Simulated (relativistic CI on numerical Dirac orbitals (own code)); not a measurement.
**Np⁶⁶⁺: sensitivity of the levels to the model**

Base calculation: Dirac-Coulomb-Breit CI, separate exchange-only KLI orbitals for each configuration, a model potential for QED, unscaled Slater integrals.

Configuration list (outside the closed core [Ne]): 3s²3p⁶3d⁹, 3s²3p⁵3d¹⁰, 3s3p⁶3d¹⁰, 3s²3p⁶3d⁸4s, 3s²3p⁶3d⁸4p, 3s²3p⁴3d¹⁰4s, 3s²3p⁶3d⁸4d, 3s²3p⁵3d⁹4s, 3s²3p⁴3d¹⁰4p, 3s²3p⁶3d⁸4f, 3s²3p⁴3d¹⁰4d, 3s²3p⁵3d⁹4p, 3s3p⁵3d¹⁰4s, 3s²3p⁶3d⁷4s², 3s²3p⁵3d⁹4d, 3s3p⁵3d¹⁰4p. Levels of other configurations are missing.

Variants: (1) Breit term removed. Shifts of the energy above 3s²3p⁶3d⁹ ²D5/2, in eV, for the lowest level and the first level of each name with at least 55 % of one term (blank where a level changes its place among those of its configuration and J or its character, or is not in the variant):

```tsv
Level	Base	Δ(1)
3s²3p⁶3d⁹ ²D5/2	0.00	0.00
3s²3p⁶3d⁹ ²D3/2	199.63	+3.38
3s²3p⁵3d¹⁰ ²P°3/2	723.93	+5.66
3s²3p⁵3d¹⁰ ²P°1/2	1709.37	+15.44
3s3p⁶3d¹⁰ ²S1/2	2062.00	+6.48
3s²3p⁶3d⁸4s ⁴F9/2	2813.53	+2.58
3s²3p⁶3d⁸4s ²F7/2	2817.86	+2.31
3s²3p⁶3d⁸4p ²P°1/2	3000.82	-4.07
3s²3p⁶3d⁸4s ⁴F7/2	3012.53	+5.57
3s²3p⁶3d⁸4s ⁴F5/2	3013.80	+5.28
3s²3p⁶3d⁸4s ²G9/2	3031.63	+7.14
3s²3p⁶3d⁸4s ²G7/2	3032.82	+6.78
3s²3p⁶3d⁸4s ²P1/2	3036.30	+3.40
3s²3p⁶3d⁸4p ²H°9/2	3176.16	+4.32
3s²3p⁶3d⁸4s ⁴F3/2	3219.60	+8.65
3s²3p⁶3d⁸4p ⁴G°11/2	3312.99	+3.34
3s²3p⁶3d⁸4p ⁴F°9/2	3317.33	+2.97
3s²3p⁵3d⁹4s ⁴F°9/2	3507.63	+7.41
```

At this charge energies of transitions that change n are usually good to better than 1 %, and those within a shell (Δn = 0) to a few per cent.

Ionisation energy from one configuration of each of the two ions, the ground ones as tabulated or assumed: base 7771.69 eV; Breit term removed 7779.65 eV. The NIST ASD value (theoretical) is 7770 ± 40 eV.

LS names give the leading component of a level, which can be under half, so a name can repeat, a term be missing and a line seem to break the LS rules.

Of two timed runs behind this, the shorter took 0.77 s of wall time and the longer 1.1 s, on one thread (processor not recorded).
